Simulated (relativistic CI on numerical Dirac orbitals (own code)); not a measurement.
**Sg⁸⁹⁺: sensitivity of the levels to the model**

Base calculation: Dirac-Coulomb-Breit CI, KLI orbitals optimised for each configuration, a model potential for QED, unscaled Slater integrals.

Configuration list (outside the closed core [Ne]): 3s²3p⁵, 3s²3p⁴3d, 3s3p⁶, 3s3p⁵3d, 3s3p⁴3d², 3p⁶3d, 3s²3p⁴4s, 3s²3p³3d4p, 3s²3p⁴4p, 3s3p⁴3d4s, 3p⁶4s, 3s²3p⁴4d, 3s²3p⁴4f, 3p⁶4p, 3s3p⁵4s, 3s3p⁵4p, 3p⁵3d4p, 3s3p⁵4d, 3s3p⁵4f, 3s²3p⁴5s, 3s²3p³4s4p, 3s²3p⁴5p, 3s²3p⁴5d, 3s²3p⁴5f, 3s²3p⁴5g, 3s3p⁴4s², 3s²3p⁴6s, 3s3p⁵5s, 3s²3p³3d², 3s²3p²3d³, 3s3p³3d³, 3s²3p²3d²4s, 3s²3p²3d²4p, 3s²3p²3d²4d, 3p⁵3d², 3p⁴3d³, 3p⁴3d²4s, 3p⁴3d²4p, 3p⁴3d²4d, 3s²3p³3d4s, 3s3p³3d²4s, 3s²3p²3d4s², 3s²3p²3d4s4p, 3s²3p²3d4s4d, 3p⁵3d4s, 3p⁴3d4s², 3p⁴3d4s4p, 3p⁴3d4s4d, 3s²3p³4s², 3s3p³3d4s², 3s²3p²4s²4p, 3s²3p²4s²4d, 3s²3p³4p², 3s²3p²3d4p², 3s3p³3d4p², 3s²3p²4s4p², 3s²3p²4p³, 3s²3p²4p²4d. Double excitations out of closed p, d and f shells are left out; levels of such configurations are missing from the list, as are those of other unlisted configurations, and high levels can miss mixing partners. These lack a partner that the ground configuration has and come out too high: 3s²3p⁴4f, 3s3p⁵4p, 3s3p⁵4d, 3s3p⁵4f, 3s²3p⁴5s.

The lowest level and the first level of each name with at least 55 % of one term (blank where a level has no safe partner in the second run):

| Level | Base (eV) | Shift (eV) |
| --- | --- | --- |
| 3s²3p⁵ ²P°3/2 | 0.00 | 0.00 |
| 3s²3p⁴3d ⁴F9/2 | 795.63 | -0.83 |
| 3s²3p⁴3d ²P1/2 | 812.59 | -0.83 |
| 3s²3p⁴3d ²D5/2 | 843.63 | -0.83 |
| 3s²3p⁵ ²P°1/2 | 2157.40 | 0.00 |

At this charge energies of transitions that change n are usually good to better than 1 %, and those within a shell (Δn = 0) to a few per cent.

Task: One thing was changed in a second run, which moved the levels as shown. Which?
A. QED terms removed
B. non-relativistic limit
C. one mean potential for all configurations
D. configuration mixing switched off
E. Breit term removed

Result: C. One mean potential for all configurations. One potential for all configurations removes the relaxation of the orbitals, which moves whole configurations and changes the integrals a little.

LS names give the leading component of a level, which can be under half, so a name can repeat, a term be missing and a line seem to break the LS rules.

Timing: of two timed runs behind this, the shorter took 21 s of wall time and the longer 23 s, on one thread of Arm Neoverse N1. The hosts were shared with other jobs.
